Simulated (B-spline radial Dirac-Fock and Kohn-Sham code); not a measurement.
Model: Dirac-Fock energy differences between relaxed states, corrected for Breit and QED terms. Program: an atomic code on a B-spline grid. Free neutral atoms.

Q: Order these X-ray lines by photon energy, lowest first.
A. Tl Lγ5
B. Lu Lβ4
C. Po Lγ2
D. Os Lα1
E. Rn Lβ7
F. W Lβ4

A: B (8610.1 eV), D (8911.1 eV), F (9529.4 eV), A (13844.5 eV), E (14395.3 eV), C (16075.5 eV).

Values without a named source are computed, but for edge energies of neutral atoms, which are taken from tables.
